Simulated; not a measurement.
The numbers below are computed, except where a source is named.
All-electron atom: the radon ion Rn2+ in [Hg] 6p4. Code: a radial shooting solver on a logarithmic mesh with Libxc functionals. Model: scalar-relativistic Kohn-Sham, RPBE, spin-polarised, spherical densities, point nucleus; open shells are filled with parallel spins first (spin-orbit coupling, left out, can overturn this in heavy ions).

X-ray form factor f0, the Fourier transform of the density (f0(0) = 84):

sin(theta)/lambda (1/angstrom),f0 (electrons)
0.05,82.997
0.1,80.273
0.15,76.499
0.2,72.352
0.25,68.271
0.3,64.445
0.4,57.618
0.5,51.711
0.6,46.601
0.8,38.482
1,32.338
1.25,26.276
1.5,21.627
2,16.058

Run time: the calculation behind this took 0.44 s on one thread (processor not recorded).
